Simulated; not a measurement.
The numbers below are computed, except where a source is named.
Yb2+, configuration [Kr] 4d10 4f14 5s1 5p6 6s1 (not the ground configuration). Level of theory: Dirac Kohn-Sham, PBE, spin-unpolarised, spherical densities, finite nucleus; Fermi nuclear charge, rms radius 5.3108 fm (a radial shooting solver on a logarithmic mesh with Libxc functionals).

Normalised radial functions P(r) = r R(r) (large component), r in bohr:

```
   r/bohr * 4d5/2, o 5p3/2 (the largest magnitude, 1.48, reaches the edge; | marks zero, & curves that meet)
 0.001315                             &
 0.001531                             &
 0.001768                             &
 0.002058                             &
 0.002396                             &
 0.002789                             &
 0.003247                             &
  0.00378                             &
   0.0044                             &
 0.005123                             &
 0.005964                             &
 0.006943                             *o
 0.008018                             *o
 0.009334                             *o
  0.01087                             *o
  0.01265                             *o
  0.01473                             * o
  0.01714                             * o
  0.01996                             |*o
  0.02324                             |* o
  0.02705                             |* o
  0.03149                             | * o
  0.03666                             |  *o
  0.04234                             |   &
  0.04929                             |   o*
  0.05738                             |   o  *
   0.0668                             |  o     *
  0.07776                             |o         *
  0.09053                             o            *
   0.1054                           o |              *
   0.1227                         o   |               *
   0.1428                       o     |              *
   0.1663                       o     |            *
    0.192                        o    |        *
   0.2236                          o  |  *
   0.2603                        *    |o
    0.303                 *           |   o
   0.3527         *                   |       o
   0.4106    *                        |        o
    0.478  *                          |       o
   0.5565   *                         |   o
   0.6479      *                     o|
   0.7542           *          o      |
    0.878                *o           |
    1.014             o      *        |
     1.18            o           *    |
    1.374            o             *  |
      1.6              o             *|
    1.863                 o           *
    2.168                    o        *
    2.524                       o     *
    2.939                          o  *
    3.421                           o *
    3.983                            o*
    4.599                             &
    5.354                             &
    6.233                             &
    7.257                             &
    8.448                             &
    9.835                             &
```

4d5/2: eigenvalue -195.32 eV, 1 radial node at r = 0.238 bohr, <r> = 0.565 bohr, 90 % of the charge inside 0.851 bohr. 5p3/2: eigenvalue -45.886 eV, 3 radial nodes at r = 0.0870, 0.252, 0.635 bohr, <r> = 1.44 bohr, 90 % of the charge inside 2.11 bohr.

Run time: the calculation behind this took 0.13 s of wall time on one thread (processor not recorded).
